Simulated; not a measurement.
Results of a calculation; reference values are marked as such.
Species: the rutherfordium ion Rf+. Configuration: [Rn] 5f14 6d1.5 7s1.5 (fractional occupations, a model configuration). Code: a radial shooting solver on a logarithmic mesh with Libxc functionals. Model: scalar-relativistic Kohn-Sham, exchange-only PBE, spin-unpolarised, spherical densities, finite nucleus; Fermi nuclear charge, rms radius 5.95 fm (estimated from 0.836 A^(1/3) + 0.57 fm).

Unscreened Slater integrals over Kohn-Sham orbitals (eV).

| integral | value |
|---|---|
| F0(6d,6d) | 9.7370 |
| F2(6d,6d) | 4.9633 |
| F4(6d,6d) | 3.2289 |
| F0(6d,7s) | 8.5774 |
| G2(6d,7s) | 3.5407 |
| F0(6d,5f) | 12.572 |
| F2(6d,5f) | 3.3602 |
| F4(6d,5f) | 1.6343 |
| G1(6d,5f) | 1.5067 |
| G3(6d,5f) | 1.1744 |
| G5(6d,5f) | 0.89654 |
| F0(6d,6p) | 11.871 |
| F2(6d,6p) | 5.2099 |
| G1(6d,6p) | 5.4728 |
| G3(6d,6p) | 3.3917 |
| F0(7s,7s) | 7.9160 |
| F0(7s,5f) | 10.101 |
| G3(7s,5f) | 0.46575 |
| F0(7s,6p) | 9.7044 |
| G1(7s,6p) | 1.0637 |
| F0(5f,5f) | 26.308 |
| F2(5f,5f) | 13.093 |
| F4(5f,5f) | 8.5858 |
| F6(5f,5f) | 6.3217 |
| F0(5f,6p) | 19.480 |
| F2(5f,6p) | 8.1234 |
| G2(5f,6p) | 4.7774 |
| G4(5f,6p) | 3.5941 |
| F0(6p,6p) | 16.809 |
| F2(6p,6p) | 9.1690 |

Derived for the open shells (J is the average intra-shell exchange parameter used in DFT+U). 6d: Racah B = F2/49 - 5 F4/441 = 0.06468 eV, C = 35 F4/441 = 0.2563 eV, C/B = 3.96, F4/F2 = 0.651, J = (F2 + F4)/14 = 0.5852 eV.

Time and hardware: the calculation behind this took 0.25 s of wall time on one thread (processor not recorded).
